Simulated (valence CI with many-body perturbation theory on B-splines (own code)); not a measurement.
Which ion has this spectrum?

A relativistic CI+MBPT calculation for an atom or ion with 65 electrons gives these levels (eV):

```
  J  Parity       E     g
3/2     odd    0.00  1.34
3/2    even  149.68  0.79
3/2     odd  178.20  1.46
5/2     odd  182.30  1.20
5/2    even  187.00  1.20
1/2     odd  187.85  0.66
5/2    even  276.90  1.47
1/2    even  288.87  2.04
3/2    even  289.79  1.19
```

The energies are calculated, and their last digits are not significant.

Problem. Which is it?
A. Rf39+
B. Sg41+
C. Hs43+
D. Mt44+

Solution. B. Sg41+, ground level (5s^2 5p1/2^2 5p3/2) J=3/2.

Run time: the calculation behind this needed 1.7 min (wall time) on one thread of Intel Xeon 6975P-C (Granite Rapids). The host was shared with other jobs, which can slow a run.
